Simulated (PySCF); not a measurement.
Ga2(mu-NH2)2(Cl)4 (Cl4Ga2H4N2), SMILES [NH2][Ga]([Cl])[Cl].[NH2][Ga]([Cl])[Cl] (of the two monomers; the molecule is their bridged dimer), neutral, multiplicity 1.

Geometry optimised at B3LYP-D3(BJ)/def2-SVP. The isomer is the one that the SMILES or the coordinates give; other isomers of the formula were not compared. Other conformers were not sampled.

Computed with IEF-PCM-B3LYP/def2-SVP (PySCF).

The values are the electrostatic part of the solvation free energy, E(continuum) − E(gas) at the gas-phase geometry, in a cavity of scaled van der Waals radii (PySCF's table); cavitation and dispersion terms are not included. A continuum can't describe solvent molecules that bind to the metal. In vacuum the orbital gap is 7.40 eV. The dipole moment in vacuum is 0.00 D.

```json
[
 {"solvent": "water", "ε": "78.36", "ΔG(elec) (kcal/mol)": "-14.0", "dipole (D)": "0.00", "gap (eV)": "7.54"},
 {"solvent": "toluene", "ε": "2.37", "ΔG(elec) (kcal/mol)": "-6.7", "dipole (D)": "0.00", "gap (eV)": "7.49"},
 {"solvent": "chloroform", "ε": "4.71", "ΔG(elec) (kcal/mol)": "-10.1", "dipole (D)": "0.00", "gap (eV)": "7.52"}
]
```
